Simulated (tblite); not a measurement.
Compound: C₇H₁₄OS.
Numbering: `[CH2:1]=[CH:2][CH2:3][C@@H:4]([CH2:5][CH3:6])[S@@:7]([CH3:8])=[O:9]` (hydrogens: H10, H11 on C1; H12 on C2; H13, H14 on C3; H15 on C4; H16, H17 on C5; H18, H19, H20 on C6; H21, H22, H23 on C8)

Computed with GFN2-xTB (tblite), gas phase: L-BFGS steps from a force-field or distance-geometry start until the largest atomic force falls under 0.01 eV/Å.

Step 66: E = -799.6914 eV
```
atom  x, y, z in Å  |  force x, y, z in eV/Å
C1      2.2433   -1.7193   -0.6271    0.015  -0.011  -0.003
C2      1.8074   -0.4948   -0.4017   -0.030  -0.003  -0.006
C3      0.8965   -0.1275    0.7270   -0.004   0.001   0.004
C4     -0.4831    0.3138    0.2423    0.013   0.022   0.018
C5     -0.5050    1.5835   -0.5998   -0.003   0.002   0.004
C6     -0.0322    2.8237    0.1516   -0.012  -0.005  -0.011
S7     -1.1958   -1.0356   -0.8503   -0.027  -0.006   0.065
C8     -1.6849   -2.1745    0.5248   -0.003  -0.020   0.018
O9     -2.4565   -0.4895   -1.3572    0.005   0.006  -0.006
H10     1.9710   -2.5455    0.0103    0.005   0.004  -0.011
H11     2.8980   -1.9516   -1.4488    0.003   0.000  -0.004
H12     2.1029    0.3172   -1.0517    0.005  -0.021   0.006
H13     0.7885   -0.9808    1.3995   -0.007  -0.006  -0.008
H14     1.3456    0.6862    1.3036   -0.011   0.012  -0.006
H15    -1.1608    0.4359    1.0915    0.013   0.000   0.000
H16    -1.5378    1.7295   -0.9253    0.013   0.019  -0.033
H17     0.1013    1.4394   -1.4967   -0.001   0.004   0.017
H18     1.0221    2.7481    0.4107   -0.029   0.012   0.009
H19    -0.6081    2.9647    1.0646    0.021  -0.022  -0.003
H20    -0.1635    3.7057   -0.4707    0.003  -0.009  -0.001
H21    -2.2390   -1.6340    1.2848    0.011   0.005  -0.032
H22    -0.7937   -2.6294    0.9399   -0.001   0.007  -0.007
H23    -2.3209   -2.9383    0.0888    0.020   0.008  -0.009
```

Step 67: E = -799.6918 eV
```
atom  x, y, z in Å  |  force x, y, z in eV/Å
C1      2.2408   -1.7241   -0.6285    0.005   0.005   0.002
C2      1.8082   -0.4982   -0.4022   -0.031  -0.013  -0.014
C3      0.8977   -0.1270    0.7260    0.011  -0.002  -0.004
C4     -0.4813    0.3139    0.2395    0.016   0.026   0.024
C5     -0.5016    1.5841   -0.6015   -0.006   0.005   0.003
C6     -0.0361    2.8243    0.1548   -0.013  -0.010  -0.012
S7     -1.1969   -1.0342   -0.8515   -0.036  -0.027   0.059
C8     -1.6826   -2.1731    0.5257    0.002  -0.008   0.006
O9     -2.4599   -0.4888   -1.3541    0.018   0.009  -0.003
H10     1.9650   -2.5494    0.0089    0.012   0.007  -0.016
H11     2.8952   -1.9584   -1.4504   -0.008   0.005   0.009
H12     2.1042    0.3137   -1.0525    0.012  -0.029   0.007
H13     0.7901   -0.9775    1.4024   -0.007   0.000  -0.012
H14     1.3474    0.6900    1.2979   -0.015  -0.001  -0.005
H15    -1.1594    0.4369    1.0878    0.005   0.002   0.013
H16    -1.5334    1.7282   -0.9311    0.014   0.019  -0.038
H17     0.1100    1.4426   -1.4953   -0.006   0.007   0.018
H18     1.0179    2.7518    0.4165   -0.033   0.018   0.006
H19    -0.6150    2.9591    1.0670    0.024  -0.018  -0.008
H20    -0.1704    3.7076   -0.4652    0.008  -0.012   0.005
H21    -2.2414   -1.6308    1.2810    0.012  -0.005  -0.029
H22    -0.7900   -2.6217    0.9444   -0.003   0.009  -0.005
H23    -2.3133   -2.9419    0.0904    0.018   0.012  -0.007
```

Step 68: E = -799.6923 eV
```
atom  x, y, z in Å  |  force x, y, z in eV/Å
C1      2.2369   -1.7303   -0.6304   -0.008   0.022   0.009
C2      1.8084   -0.5027   -0.4032   -0.024  -0.021  -0.020
C3      0.9000   -0.1259    0.7253    0.020  -0.004  -0.012
C4     -0.4786    0.3146    0.2375    0.009   0.019   0.023
C5     -0.4978    1.5849   -0.6028   -0.007   0.007   0.000
C6     -0.0415    2.8253    0.1585   -0.011  -0.012  -0.009
S7     -1.1967   -1.0331   -0.8515   -0.029  -0.038   0.031
C8     -1.6798   -2.1717    0.5266    0.006   0.006  -0.007
O9     -2.4609   -0.4883   -1.3521    0.025   0.010   0.006
H10     1.9571   -2.5541    0.0073    0.019   0.005  -0.017
H11     2.8899   -1.9675   -1.4531   -0.019   0.011   0.020
H12     2.1053    0.3085   -1.0539    0.020  -0.031   0.004
H13     0.7928   -0.9729    1.4064   -0.006   0.007  -0.016
H14     1.3504    0.6952    1.2911   -0.013  -0.016  -0.003
H15    -1.1572    0.4379    1.0846   -0.005   0.007   0.031
H16    -1.5281    1.7264   -0.9382    0.013   0.016  -0.039
H17     0.1199    1.4464   -1.4927   -0.008   0.009   0.015
H18     1.0118    2.7573    0.4240   -0.027   0.021   0.003
H19    -0.6236    2.9531    1.0695    0.019  -0.012  -0.009
H20    -0.1787    3.7096   -0.4593    0.010  -0.011   0.008
H21    -2.2440   -1.6270    1.2758    0.005  -0.014  -0.014
H22    -0.7862   -2.6137    0.9497   -0.002   0.008   0.001
H23    -2.3043   -2.9452    0.0912    0.011   0.010  -0.005
```

Q: Estimate the geometry and energy of step 69. (The exact step hangs on the optimiser's Hessian estimate; all steps are aligned on step 68, rigid shifts and turns removed.)

A: E = -799.6927 eV, largest force 0.046 eV/Å
```
atom  x, y, z in Å  |  force x, y, z in eV/Å
C1      2.2309   -1.7373   -0.6324   -0.018   0.029   0.012
C2      1.8080   -0.5078   -0.4048   -0.013  -0.022  -0.020
C3      0.9037   -0.1241    0.7247    0.017  -0.005  -0.017
C4     -0.4749    0.3157    0.2369   -0.006   0.005   0.016
C5     -0.4945    1.5858   -0.6033   -0.008   0.005  -0.002
C6     -0.0483    2.8269    0.1623   -0.006  -0.009  -0.003
S7     -1.1938   -1.0330   -0.8507   -0.007  -0.029  -0.004
C8     -1.6764   -2.1701    0.5270    0.008   0.014  -0.014
O9     -2.4577   -0.4883   -1.3526    0.024   0.009   0.013
H10     1.9472   -2.5590    0.0058    0.022  -0.002  -0.012
H11     2.8809   -1.9789   -1.4564   -0.023   0.017   0.024
H12     2.1070    0.3018   -1.0563    0.025  -0.026  -0.005
H13     0.7970   -0.9670    1.4110   -0.004   0.010  -0.016
H14     1.3552    0.7010    1.2839   -0.006  -0.026   0.000
H15    -1.1541    0.4385    1.0831   -0.009   0.012   0.043
H16    -1.5229    1.7240   -0.9452    0.010   0.012  -0.036
H17     0.1294    1.4506   -1.4891   -0.005   0.008   0.009
H18     1.0037    2.7645    0.4329   -0.014   0.019   0.000
H19    -0.6339    2.9484    1.0716    0.007  -0.005  -0.005
H20    -0.1877    3.7118   -0.4538    0.008  -0.004   0.006
H21    -2.2462   -1.6232    1.2696   -0.005  -0.020   0.007
H22    -0.7826   -2.6061    0.9552    0.001   0.007   0.008
H23    -2.2949   -2.9474    0.0907    0.003   0.003  -0.003
```

The energy changes by -0.0004 eV. The first-order estimate −F·Δx gives -0.0006 eV and the mean of the old and new forces, exact on a quadratic surface, -0.0004 eV. The step makes an angle of 84° with the force vector and moves no atom by more than 0.015 Å.

The cost below is that of the whole relaxation. Time: 4.4 s of wall time. Hardware: one thread of an Intel Xeon at 2.50 GHz, shared host with 64 logical CPUs at a one-minute load of 59.
